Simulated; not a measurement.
Reactions of `O[SiH2][SiH](O)Cl`.

Computed with an electronic-structure code on PBE0-D4/def2-TZVP structures; ΔE is electronic, products minus reactants. CBS: MP2 limit from def2 TZ/QZ plus the TZ coupled-cluster correction, frozen cores. This one scheme is used for every species. DFT in def2-TZVPP. Open shells (•) are unrestricted, without spin–orbit coupling. For Ge outer-core shells are correlated without core-valence functions, which leaves a few kJ/mol of doubt a bond. Scalar relativity is left out up to krypton. Each species was taken in one conformer, which may not be the lowest.

```tsv
reaction	ωB97M-V (kJ/mol)	HF/CBS(def2) (kJ/mol)
`O[SiH2][SiH](O)Cl` + H₂S → `O[SiH](S)Cl` + silanol	-79	-85
`O[SiH2][SiH](O)Cl` + HCl → `O[SiH](Cl)Cl` + silanol	-122	-137
`O[SiH2][SiH](O)Cl` + CH₄ → `C[SiH](O)[SiH2]O` + HCl	112	122
`O[SiH2][SiH](O)Cl` + `C[SiH](O)O` → `C[Si@@H](O)O[Si@H](O)Cl` + silanol	-157	-175
`O[SiH2][SiH](O)Cl` + `F[C](F)F`• → `O[SiH][SiH](O)Cl`• + trifluoromethane	-83	-60
`O[SiH2][SiH](O)Cl` + `F[SiH](Cl)[S][GeH3]` → `O[SiH2][S][GeH3]` + `O[Si@H](Cl)[Si@H](F)Cl`	2	-4
`O[SiH2][SiH](O)Cl` + `[NH2][GeH2][OH]` → `[OH][GeH2][NH][SiH](O)Cl` + silanol	-115	-119
`O[SiH2][SiH](O)Cl` + `N[SiH](O)Cl` → `O[Si@@H](Cl)N[Si@@H](O)Cl` + silanol	-97	-107
```

Give the CCSD(T)/CBS values in the same order. (An estimate is asked.)

The program gave: -77, -118, 111, -153, -85, 2, -113, -94 kJ/mol.

Largest T1 diagnostic: 0.014, for `F[C](F)F`•.

Wall times of runs on species here (2 to 14 atoms): PBE0-D4/def2-TZVPP single point (20 runs), 0.2 to 11 s each on 2 to 4 threads, plus one NVIDIA H100 GPU for 3 of the runs; PBE0-D4/def2-TZVP relaxation (20 runs), 0.6 s to 2.8 min each on 2 to 4 threads, plus one NVIDIA H100 GPU for 4 of the runs. They ran on various AMD EPYC and Arm Neoverse processors (where recorded). Some hosts and some GPUs were shared, and the program was a development build.
